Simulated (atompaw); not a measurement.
**neptunium: one change to a PAW (atompaw) potential, before and after**

| Item | Value |
| --- | --- |
| Element | Np (Z = 93) |
| Generator | atompaw 4.2.0.5 |
| Type | PAW |
| Functional | PBEsol |
| Relativity | scalar-relativistic |
| Frozen core | [Rn] |
| Valence charge | 7 |
| Reference configuration | 5f4 6d1 7s0 7p0 (charge +2) |
| Partial waves | 7s (bound, empty): rc 3.00 bohr; 7s channel at 0.05 Ry: rc 2.95 bohr; 7p (bound, empty): rc 3.00 bohr; 7p channel at 2.15 Ry: rc 3.00 bohr; 6d (bound): rc 3.00 bohr; 6d channel at 1.15 Ry: rc 3.00 bohr; 5f (bound): rc 1.70 bohr; 5f channel at 0.5 Ry: rc 3.00 bohr |
| Local potential | bessel scheme, radius 2.90 bohr |
| Core correction | smooth core density matched at 1.60 bohr |
| Augmentation charge | sinc compensation charge, radius 2.30 bohr; PAW radius 3.00 bohr; waves and projectors: custom polynom2 7 10 vanderbiltortho |

All-electron outer shells of the reference configuration (PBEsol, scalar-relativistic, ld1.x):

| shell | level (eV) | outermost node (bohr) | outermost maximum (bohr) |
| --- | --- | --- | --- |
| 6s | -63.34 | 0.76 | 1.32 |
| 6p | -37.29 | 0.87 | 1.58 |
| 5f | -17.53 | 0.43 | 1.02 |
| 7s | -15.08 | 1.69 | 3.13 |
| 6d | -14.29 | 1.04 | 2.24 |
| 7p | -10.07 | 2.10 | 4.02 |

Change: augmentation sinc compensation charge, radius 2.30 bohr; PAW radius 3.00 bohr; waves and projectors: custom rrkj vanderbiltortho.

Cutoffs: the cutoffs (Ry, on a coarse ladder) from which the occupation-weighted sum of valence levels, in a spherical-Bessel basis at the reference potential, stays within 10 and 1 mRy of its value at 400 Ry; they do not see the model core or the augmentation charge, which bear on the density cutoff.

Problem. What does the change do?

Solution. Both files keep a bound ghost (p); the range in which the p phases agree widens (upper end -0.2 → at the end of the scan).

| quantity | base | changed |
| --- | --- | --- |
| cutoff, loose | 160 Ry | 45 Ry |
| cutoff, tight | over 300 Ry | 80 Ry |
| loose cutoff by channel (10 mRy a level) | d 10 Ry, f 40 Ry | d 8 Ry, f 45 Ry |
| bound ghosts | p | p |
| s: phases at 3.02 bohr within 0.05 rad from the reference energy up to (Ry; the scan ends near 5) | 0.6 | 0.6 |
| p: phases at 3.02 bohr within 0.05 rad from the reference energy up to (Ry; the scan ends near 5) | -0.2 | to the end of the scan |
| d: phases at 3.02 bohr within 0.05 rad from the reference energy up to (Ry; the scan ends near 5) | 2.3 | 2.2 |
| f: phases at 3.02 bohr within 0.05 rad from the reference energy up to (Ry; the scan ends near 5) | 4.3 | 4.3 |
| lowest overlap eigenvalue by channel | s 0.42, p 0.59, d 0.84, f 0.64 | s 0.89, p 0.04, d 0.27, f 0.67 |

 A true bound ghost makes a file unfit for plane-wave use even where its test errors are small: the radial tests pick states by their node count and pass the ghost by. The cutoffs see the waves, projectors and local potential, not the compensation charge or the core.

The phases are scanned on a grid, which can step over a narrow ghost, so a range of agreement may be shorter than given.

Timing: of two timed runs behind this, the shorter took 8.7 s of wall time and the longer 9.4 s, on one thread (processor not recorded).
